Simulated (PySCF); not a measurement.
An unknown is described by computed data only.

Formula: CH12OSSi5.

| Property | Result |
| --- | --- |
| 13C NMR | chemical shifts (computed TMS as zero) by class: 255.1 (1 C) ppm [GIAO PBE0/pcSseg-1] |
| Rotational structure | rotational constants A, B, C: 1.129, 0.426, 0.371 GHz [GFN2-xTB] |
| 1H NMR | chemical shifts (computed TMS as zero) by class: 12.43 (1 H), 4.94 (1 H), 4.85 (1 H), 4.78 (1 H), 4.59 (3 H), 4.46 (1 H), 3.63 (3 H), 3.38 (1 H) ppm [GIAO PBE0/pcSseg-1] |
| NMR, other nuclei | isotropic shieldings of nuclei other than C and H, by class: -563 (1 O), 392 (1 Si), 403 (1 Si), 406 (1 Si), 457 (1 Si), 480 (1 Si), 838 (1 S) ppm [GIAO PBE0/pcSseg-1] |
| Dipole | 0.73 D [PBE0/pcSseg-1] |

Electronic properties: PySCF, gas phase, density fitting. Levels stand in brackets. The structure is a single GFN2-xTB conformer in the gas phase; no vibrational or solvent corrections. GFN2-xTB frequencies show an imaginary mode (21i cm⁻¹), so this geometry is no minimum at that level. NMR values are class means; diastereotopic atoms form classes of their own.

Question: Propose a structure and show how it fits.

Answer: Numbering: `[O:1]=[CH:2][SiH2:3][Si@@H:4]([SiH3:5])[SiH2:6][S:7][SiH3:8]`. Its formula, CH12OSSi5, gives 1 degree of unsaturation: 0 rings and 1 π bond in the structure found. The one carbon: carbonyl carbon [C2] (255.1 ppm). Hydrogen classes from least to most shielded: 1 H on a carbonyl carbon, C2 (12.43 ppm), 1 H on an SiH2 silicon, Si6 (4.94 ppm), 1 H on an SiH2 silicon, Si3 (4.85 ppm), 1 H on an SiH2 silicon, Si6 (4.78 ppm), 3 H on an SiH3 silicon, Si8 (4.59 ppm), 1 H on an SiH2 silicon, Si3 (4.46 ppm), 3 H on an SiH3 silicon, Si5 (3.63 ppm), 1 H on an SiH silicon, Si4 (3.38 ppm). The other shieldings belong to: -563 ppm, carbonyl oxygen [O1]; 392 ppm, SiH2 silicon [Si6]; 403 ppm, SiH3 silicon [Si8]; 406 ppm, SiH2 silicon [Si3]; 457 ppm, SiH3 silicon [Si5]; 480 ppm, SiH silicon [Si4]; 838 ppm, sulfur bonded to 2 Si [S7]. The optimised geometry has point group C1 and is an asymmetric top. Structure: `O=C[SiH2][Si@@H]([SiH3])[SiH2]S[SiH3]`. Computed isomers that give other values at the same levels: `CS[SiH2][Si]1([SiH3])[SiH2]O[SiH2]1` (13C chemical shifts (computed TMS as zero) by class: 19.5 (1 C) ppm); `CS[Si@]1([SiH3])[SiH2]O[SiH2][SiH2]1` (13C chemical shifts (computed TMS as zero) by class: 20.8 (1 C) ppm); `CS[Si@@H]1[SiH2][SiH2][Si@H]1O[SiH3]` (13C chemical shifts (computed TMS as zero) by class: 19.0 (1 C) ppm). The assignments are read from this structure; whether some other isomer fits the data as well wasn't checked. The mirror image fits equally.

Conformer computed: `[O:1]=[CH:2][SiH2:3][Si@@H:4]([SiH3:5])[SiH2:6][S:7][SiH3:8]`: O1–C2–Si3–Si4 7°, C2–Si3–Si4–Si5 -75°, Si3–Si4–Si6–S7 21°, Si4–Si6–S7–Si8 -163°.

Cost: 4 timed runs behind this (PBE0/pcSseg-1 NMR shielding; inputs of 20 atoms) needed 1.7 to 2.2 min of wall time each, on one thread of Arm Neoverse N1. The hosts were shared, so the times are rough.
